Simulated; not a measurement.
La IV, 54 electrons, occupied as [Xe] (the NIST ground configuration). Calculated with a radial shooting solver on a logarithmic mesh with Libxc functionals: Dirac Kohn-Sham, B86b exchange with PBE correlation, spin-unpolarised, spherical densities, finite nucleus; Fermi nuclear charge, rms radius 4.855 fm.

Radial electron density D(r) = 4 pi r^2 rho(r):

r (bohr)  D(r) (e/bohr)
0.004072          23.69
0.004703          28.64
0.005388          33.93
0.006223          40.10
0.00713           46.33
0.008168          52.76
0.009433          59.46
0.01081           65.31
0.01248           70.51
0.0143            74.05
0.01638           75.92
0.01892           75.91
0.02168           74.22
0.02503           71.26
0.02868           68.40
0.03286           66.71
0.03795           67.51
0.04348           71.44
0.05021           78.69
0.05753           86.95
0.06591           94.14
0.07612           97.71
0.0872            95.58
0.09991           88.59
0.1154            79.11
0.1322            72.61
0.1527            71.87
0.1749            76.71
0.2004            82.61
0.2314            83.38
0.2651            75.06
0.3062            58.51
0.3508            42.14
0.4019            31.73
0.4642            29.65
0.5318            32.65
0.6142            34.62
0.7036            31.73
0.8061            24.99
0.931             17.20
1.067             11.97
1.232             9.217
1.411             8.053
1.617             6.960
1.867             5.291
2.139             3.474
2.471             1.833
2.831            0.8240
3.243            0.3017
3.745           0.08106
4.291           0.01791
4.955          0.002617
5.677         0.0003009

D(r) has 4 maxima, at r = 0.0176, 0.0773, 0.219, 0.609 bohr, and minima at 0.0342, 0.144, 0.446 bohr, inside which lie 2.03, 11.20, 28.92 electrons.

Cost: the calculation behind this took 0.16 s of wall time on one thread (processor not recorded).
